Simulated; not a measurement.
All-electron atom: neutral moscovium in [Rn] 5f14 6d10 7s2 7p3 (a chosen configuration; the ground configuration is not known).

Calculated with a radial shooting solver on a logarithmic mesh with Libxc functionals: Dirac Kohn-Sham, LDA (Slater exchange, Perdew-Wang correlation), spin-unpolarised, spherical densities, finite nucleus; open shells are shared between the two j in proportion to 2j + 1; Fermi nuclear charge, rms radius 6.1 fm (estimated from 0.836 A^(1/3) + 0.57 fm).

Energy parts (hartree):
part                        energy
total                  -50955.0130
kinetic                 75078.3274
electron-nucleus      -143290.2028
Hartree                 17974.9555
exchange-correlation     -718.0931

Orbitals (lengths in bohr, moments of r in powers of bohr):
| orbital | occ. | eigenvalue (hartree) | <r^4> |
|---|---|---|---|
| 1s1/2 | 2 | -7561.023 | 5.261e-08 |
| 2s1/2 | 2 | -1557.064 | 6.167e-06 |
| 2p1/2 | 2 | -1522.863 | 3.125e-06 |
| 2p3/2 | 4 | -1058.572 | 0.00001039 |
| 3s1/2 | 2 | -419.9502 | 0.0002243 |
| 3p1/2 | 2 | -402.0309 | 0.0001780 |
| 3p3/2 | 4 | -289.2553 | 0.0004218 |
| 3d3/2 | 4 | -259.9605 | 0.0002519 |
| 3d5/2 | 6 | -241.3753 | 0.0003114 |
| 4s1/2 | 2 | -121.6619 | 0.004201 |
| 4p1/2 | 2 | -112.6216 | 0.003989 |
| 4p3/2 | 4 | -80.19644 | 0.008341 |
| 4d3/2 | 4 | -65.86774 | 0.007808 |
| 4d5/2 | 6 | -60.79354 | 0.009272 |
| 4f5/2 | 6 | -42.01499 | 0.007410 |
| 4f7/2 | 8 | -40.50827 | 0.008023 |
| 5s1/2 | 2 | -32.54468 | 0.05946 |
| 5p1/2 | 2 | -28.39862 | 0.06381 |
| 5p3/2 | 4 | -18.89022 | 0.1318 |
| 5d3/2 | 4 | -12.78843 | 0.1696 |
| 5d5/2 | 6 | -11.47028 | 0.2029 |
| 5f5/2 | 6 | -4.20585 | 0.3892 |
| 5f7/2 | 8 | -3.91356 | 0.4285 |
| 6s1/2 | 2 | -6.41582 | 0.9641 |
| 6p1/2 | 2 | -4.85205 | 1.235 |
| 6p3/2 | 4 | -2.73079 | 2.999 |
| 6d3/2 | 4 | -0.89796 | 8.492 |
| 6d5/2 | 6 | -0.71537 | 11.58 |
| 7s1/2 | 2 | -0.67224 | 34.85 |
| 7p1/2 | 1 | -0.32209 | 83.39 |
| 7p3/2 | 2 | -0.12941 | 384.9 |

The highest occupied level is 7p3/2 at -3.521 eV. Summed over all electrons, <r^2> = 96.33 bohr^2, which gives a Langevin (diamagnetic) susceptibility term of -76.3 x 10^-6 cm^3/mol.

The calculation behind this took 0.2 s on one thread (processor not recorded).
